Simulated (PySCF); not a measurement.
Constitutional and geometric isomers with formula C2H2OSi. Isolated molecules, 0 K electronic values unless said otherwise. Strings in code marks are SMILES.

The HOMO–LUMO gap from two functionals at the same geometries (PBE0-D3(BJ)/def2-TZVP), both in PySCF: PBE-D3(BJ)/def2-TZVP and ωB97X-D3(BJ)/def2-TZVP. 

```
species         ωB97X-D3(BJ)/def2-TZVP (eV)
--------------  ---------------------------
`O=[si]1cc1`                          11.19
`C#C[SiH]=O`                          10.44
`O=C=C=[SiH2]`                         8.29
```

Problem. What does PBE-D3(BJ)/def2-TZVP give for each?

Solution. 
- `O=[si]1cc1`: 4.03
- `C#C[SiH]=O`: 3.47
- `O=C=C=[SiH2]`: 2.20
Over these rows, drawn at random from the members with no instability flagged (it was tested for open shells, ions and some series alone), PBE minus ωB97X-D3(BJ): mean -6.75 eV, from -7.17 eV to -6.10 eV.
